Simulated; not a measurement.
Two isomers of CH4Cl2OSTi: A = `C[S][Ti]([OH])([Cl])[Cl]`, B = `C[O][Ti]([SH])([Cl])[Cl]`.

Program: an electronic-structure code. Geometries: PBE0-D4/def2-TZVP. ΔE: electronic, gas phase. CCSD(T)/CBS is the MP2 limit (def2-TZVPP, def2-QZVPP) plus CCSD(T) − MP2 in def2-TZVPP, frozen cores. Functionals use def2-TZVPP. B3LYP here is the variant with VWN-RPA as its local correlation; programs differ in this. For Ti outer-core shells are correlated without core-valence functions, which leaves a few kJ/mol of doubt a bond. Scalar relativity is left out up to krypton. Each species was taken in one conformer, which may not be the lowest.

A:

Z-matrix (Å, degrees):
```
C
S 1 1.819
H 1 1.089 2 110.3
H 1 1.090 2 106.9 3 118.9
H 1 1.090 2 111.0 3 -122.3
Ti 2 2.247 1 99.4 3 67.6
Cl 6 2.199 2 108.0 1 -58.1
O 6 1.742 2 104.9 1 -179.0
Cl 6 2.200 2 108.4 1 60.0
H 8 0.956 6 159.5 2 175.6
```

B:

```xyz
10

C    -0.276    1.439    1.366
O    -0.092    0.417    0.434
Ti    0.104   -0.995   -0.532
S     0.537   -0.165   -2.604
Cl    1.792   -2.207    0.179
Cl   -1.733   -2.199   -0.552
H     0.489    1.368    2.143
H    -0.193    2.405    0.862
H    -1.267    1.349    1.818
H     0.638   -1.410   -3.114
```

(1) Which is lower in electronic energy at CCSD(T)/CBS, and by how much? (Best estimate.)

(2) Give E(B) − E(A) in kcal/mol with r2SCAN-D4, PBE0-D4, CCSD/def2-TZVPP, B3LYP-D4, PBE-D4, MP2/def2-TZVPP, ωB97M-V. (An estimate is asked.)

Largest T1 diagnostic: 0.025.

Results:

(1) Computed: A, by 5.9 kcal/mol.

(2) The calculation gave: r2SCAN-D4 5.3, PBE0-D4 5.5, CCSD/def2-TZVPP 3.9, B3LYP-D4 4.5, PBE-D4 5.6, MP2/def2-TZVPP 5.4, ωB97M-V 5.6. None reverses the order clearly.

In def2-TZVPP, CCSD(T) changes the Hartree–Fock value by +2.7 kcal/mol (the triples alone add +0.3 kcal/mol) and MP2 changes it by +3.8 kcal/mol. The D4 term adds +1.2 kcal/mol with B3LYP and +0.6 kcal/mol with PBE0; it sums over pairs of atoms, weighted by their polarisabilities, and B3LYP, whose exchange is more repulsive, gets the larger term.

Wall-clock times of runs on species here (10 atoms): PBE0-D4/def2-TZVPP single point (2 runs), 3.3 to 3.7 s each; PBE-D4/def2-TZVPP single point (2 runs), 3.6 to 4.4 s each; B3LYP-D4/def2-TZVPP single point (2 runs), 4.8 to 5.5 s each; MP2/def2-QZVPP single point (2 runs), 6.5 to 8.5 s each; CCSD(T)/def2-TZVPP single point (2 runs), 9.1 to 17 s each; PBE0-D4/def2-TZVP relaxation (2 runs), 54 s to 1.7 min each. They ran on one NVIDIA H100 GPU, with 2 threads of AMD EPYC 7R13. The hosts and some GPUs were shared, and the program was a development build.
